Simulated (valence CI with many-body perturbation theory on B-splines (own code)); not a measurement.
# Hyperfine factors and g values of Mc¹¹⁺

Level of theory: relativistic CI+MBPT: four valence electrons over a frozen Dirac-Fock core [Rn] 5f14, a basis of 7 s, 7 p, 8 d, 6 f, 4 g, 1 h functions for each j, with the one-electron correlation potential Σ1, the two-electron term Σ2, the three-electron term Σ3, Breit, model QED; selected CI, second order for the rest, scaled by the run's own slope (own B-spline code, finite nucleus).

No measured spectrum was set against this ion. As an estimate, terms of the open shell hold to 2 to 4 % of their energy, and close levels can change places. Excitations out of the core, of the other parity, are not computed and may begin above about 44.4 eV (a cautious bound); beyond it only levels of the ground parity were kept, without lifetimes. The start configuration was taken from a lighter ion of the sequence.

A/g_I is the dipole constant over the nuclear g factor μ/I (μ in nuclear magnetons, uniformly magnetised nucleus), B/Q the quadrupole constant per barn. Both hold the static response of the core; the bare values leave it out. Large factors of s and p1/2 electrons are usually good to 5 to 10 %; those of open d and f shells near neutrality can be off by tens of per cent, and small factors of p3/2, d and f electrons come from cancelling terms and can be off by a factor of two or in sign, in half-filled shells by more. B is blank for J = 1/2, where it vanishes, and for nearly pure S terms. Energies count from the lowest level. Levels with J = 0 are left out.

Levels are named by their leading jj configuration (3d3/2^4 stands for four electrons in 3d with j = 3/2), which in mixed levels can hold well under half, so a name can repeat and another be missing. Letters in brackets count levels of one name in rising energy.

| Level | E (cm⁻¹) | g | A/g_I (MHz) | A/g_I bare | B/Q (MHz/b) | B/Q bare |
| --- | --- | --- | --- | --- | --- | --- |
| (6d3/2^3 6d5/2) J=1 | 43597 | 1.500 | -4390 | -1050 | 1250 | 943 |
| (6d3/2^3 6d5/2) J=4 | 58383 | 1.081 | 913 | 3920 | -452 | -1510 |
| (6d3/2^3 6d5/2) J=2 | 58397 | 1.243 | -1500 | 2140 | 4690 | 3860 |
| (6d3/2^3 6d5/2) J=3 | 62786 | 1.152 | -382 | 3300 | 3720 | 2660 |
| (6d3/2^2 6d5/2^2) J=2 [a] | 98795 | 1.233 | -490 | 612 | 2720 | 2650 |
| (6d3/2^2 6d5/2^2) J=4 [a] | 101660 | 1.155 | -20.0 | 3010 | -2370 | -2750 |
| (6d3/2^2 6d5/2^2) J=3 [a] | 102770 | 1.164 | 95.8 | 2340 | 1030 | 892 |
| (6d3/2^2 6d5/2^2) J=5 | 108590 | 1.086 | 1150 | 3550 | 3610 | 2760 |
| (6d3/2^2 6d5/2^2) J=1 | 110600 | 1.124 | -1310 | 2960 | 854 | 574 |
| (6d3/2^2 6d5/2^2) J=6 | 112900 | 1.081 | 1030 | 3790 | 4600 | 3430 |
| (6d3/2^2 6d5/2^2) J=3 [b] | 116120 | 1.088 | 928 | 4310 | 950 | 738 |
| (6d3/2^2 6d5/2^2) J=2 [b] | 116940 | 1.107 | 1540 | 4280 | 2160 | 1740 |
| (6d3/2^2 6d5/2^2) J=4 [b] | 117500 | 1.035 | 1640 | 3960 | -950 | -557 |
| (6d3/2^2 6d5/2^2) J=2 [c] | 130680 | 0.986 | 2760 | 5800 | -861 | -990 |
| (6d3/2^2 6d5/2^2) J=4 [c] | 135660 | 1.205 | -848 | 2510 | 7580 | 6540 |
| (6d3/2^2 6d5/2^2) J=2 [d] | 147130 | 1.162 | -130 | 3540 | -2820 | -2200 |
| (6d3/2 6d5/2^3) J=4 [a] | 157090 | 1.154 | 595 | 2600 | -4770 | -4500 |
| (6d3/2 6d5/2^3) J=3 [a] | 157290 | 1.185 | 268 | 1900 | 925 | 1350 |
| (6d3/2 6d5/2^3) J=1 [a] | 162300 | 0.943 | 3600 | 3030 | 1360 | 806 |
| (6d3/2 6d5/2^3) J=5 | 164500 | 1.146 | 564 | 3250 | -2860 | -2600 |
| (6d3/2 6d5/2^3) J=6 | 166400 | 1.084 | 1240 | 3510 | 6600 | 6100 |
| (6d3/2 6d5/2^3) J=2 [a] | 171080 | 1.047 | 1620 | 4180 | 3470 | 2420 |
| (6d3/2 6d5/2^3) J=3 [b] | 174220 | 1.091 | 1190 | 3580 | 1920 | 2460 |
| (6d3/2 6d5/2^3) J=1 [b] | 187630 | 1.428 | -3750 | 602 | -2790 | -2110 |
| (6d3/2 6d5/2^3) J=3 [c] | 188630 | 1.067 | 1480 | 3880 | 5620 | 4520 |
| (6d3/2 6d5/2^3) J=4 [b] | 190750 | 1.052 | 2060 | 4290 | 6110 | 5740 |
| (6d3/2 6d5/2^3) J=2 [b] | 193530 | 1.130 | 837 | 3720 | -7360 | -6090 |
| (6d3/2^3 7s) J=1 | 197130 | 0.289 | -116000 | -108000 | -2790 | -2550 |
| (6d3/2^3 7s) J=2 | 203720 | 1.098 | 115000 | 109000 | -5500 | -5090 |
| (6d5/2^4) J=4 | 221250 | 1.164 | 632 | 2780 | -5120 | -3990 |
| (6d5/2^4) J=2 | 230650 | 1.086 | 1890 | 2680 | 3050 | 2160 |
| (6d3/2^2 6d5/2 7s) J=3 [a] | 242580 | 1.231 | 64300 | 61600 | -2290 | -2520 |
| (6d3/2^2 6d5/2 7s) J=2 [a] | 245040 | 1.266 | 28400 | 28900 | 885 | 478 |
| (6d3/2^2 6d5/2 7s) J=1 [a] | 250420 | 1.849 | 87600 | 84100 | 1420 | 956 |
| (6d3/2^2 6d5/2 7s) J=4 [a] | 253790 | 1.164 | 35500 | 35500 | 3340 | 2150 |
| (6d3/2^2 6d5/2 7s) J=5 | 257420 | 1.171 | 51300 | 50200 | 5220 | 3650 |

Timing: the calculation behind this took 12 min (wall time) on one thread of Intel Xeon at 2.3 GHz. The host was shared with other jobs.
